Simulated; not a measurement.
The flerovium anion Fl- inside a hard spherical wall (all orbitals vanish at R), configuration held at [Rn] 5f14 6d10 7s2 7p3 and not refilled when levels cross. Method: scalar-relativistic Kohn-Sham, PBEsol, spin-polarised, spherical densities, point nucleus; open shells are filled with parallel spins first (spin-orbit coupling, left out, can overturn this in heavy ions); computed with a radial shooting solver on a logarithmic mesh with Libxc functionals. Eigenvalues in eV for spin up, with the zero of energy where the potential of the charges vanishes at infinity; a dash marks a level that is unbound or too diffuse for the functional's potential to be trusted. A positive occupied level is held by the wall or, in an anion where self-interaction has pushed it up, behind a barrier. The pressure on the wall is -dE/dV.

| R (bohr) | E (hartree) | kinetic (hartree) | e(6p) | e(6d) | e(7s) | e(7p) | e(7d, empty) | e(6f, empty) | pressure (GPa) |
|---|---|---|---|---|---|---|---|---|---|
| 12 | -49424.7529 | 68198.330 | -71.535 | -11.301 | -10.388 | 1.209 | 4.486 | 6.129 | 0.0301 |
| 7 | -49424.6833 | 68198.590 | -69.225 | -9.048 | -8.351 | 3.205 | 9.909 | 13.493 | 2.51 |
| 6 | -49424.6000 | 68198.895 | -67.802 | -7.693 | -7.172 | 4.735 | 13.388 | 17.079 | 8.19 |
| 4 | -49423.6403 | 68202.949 | -59.866 | -0.470 | -0.350 | 15.695 | 34.848 | 32.697 | 201 |
| 3 | -49420.0770 | 68218.062 | -44.817 | 13.698 | 16.238 | 42.374 | 77.867 | 56.813 | 2010 |
| 2.5 | -49413.2823 | 68245.203 | -27.394 | 32.318 | 42.047 | 82.023 | 133.40 | 85.741 | 8320 |
| 2 | -49391.6627 | 68325.993 | 8.850 | 76.607 | 112.71 | 182.28 | 259.64 | 150.65 | 44800 |
| 1.5 | -49303.6847 | 68630.769 | 116.20 | 215.98 | 351.41 | 485.46 | 609.10 | 334.80 | 368000 |

Cost: 8 timed runs behind this took 0.48 to 0.57 s of wall time each (median 0.52 s), on one thread (processor not recorded).
